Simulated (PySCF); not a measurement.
## At (astatine, neutral) across methods

[Xe] 4f14 5d10 6s2 6p4 7s1, high-spin 4P determinant (an excited configuration). All numbers are calculated (PySCF 2.14, a scalar-relativistic core potential, in aug-cc-pVTZ-PP with one added diffuse shell each of d, f type with ECP60MDF (6s5p5d3f, 67 functions)).

| method | E (hartree) | mean ε 6p α (eV) | mean ε 6p β (eV) | mean ε 7s α (eV) | Σ⟨r²⟩ (bohr²) | ⟨S²⟩ |
| --- | --- | --- | --- | --- | --- | --- |
| TPSSh | -262.1605 | -10.576 | -9.141 | -2.105 | 89.48 | 3.753 |
| UHF | -261.14994 | -14.227 | -12.164 | -3.315 | 90.92 | 3.759 |
| r2SCAN | -262.3544 | -10.500 | -8.940 | -2.043 | 89.69 | 3.755 |
| LDA | -261.9225 | -10.073 | -8.758 | -2.151 | 88.72 | 3.751 |
| BHandHLYP | -262.1390 | -12.207 | -10.740 | -2.642 | 89.57 | 3.753 |
| M06-2X | -262.1307 | -12.663 | -10.937 | -2.951 | 89.74 | 3.757 |
| PBE0 | -262.2500 | -11.235 | -9.711 | -2.434 | 89.18 | 3.753 |
| PBE | -262.2641 | -9.958 | -8.571 | -2.012 | 89.02 | 3.752 |

Question: Estimate the same row for r2SCAN0.

Answer: E (hartree) = -262.3048; mean ε 6p α (eV) = -11.609; mean ε 6p β (eV) = -9.963; mean ε 7s α (eV) = -2.459; Σ⟨r²⟩ (bohr²) = 89.52; ⟨S²⟩ = 3.755.

Energies and moments cover only the electrons outside the core potential. Spin-orbit coupling is strong in this species (close to jj coupling), so the high-spin LS determinant is a model state, not a physical level. The outer electron is Rydberg-like, and this basis confines it to a smaller radius and binds it less than a complete one would.
